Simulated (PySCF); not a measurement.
Input for PySCF:
```python
from pyscf import gto, scf, dft

mol = gto.M(
    atom='''
O     0.00700000    0.37900000   -0.00000000
H    -0.77590000   -0.17530000   -0.00000000
H     0.76890000   -0.20370000    0.00000000
''',
    basis='3-21g',
    spin=2,
    verbose=4,
)

mf = dft.UKS(mol)
mf.xc = 'r2scan'
mf = mf.density_fit(auxbasis='def2-universal-jkfit')
mf.kernel()
```

What does this run give for the <S^2>, nuclear repulsion energy, dipole moment, number of basis functions?


The <S^2> is 2.002. The nuclear repulsion energy is 9.1693 Eh, the dipole moment is 0.08 D and the number of basis functions is 13.

These values belong to the state on which the SCF converged, which isn't shown to be the lowest.
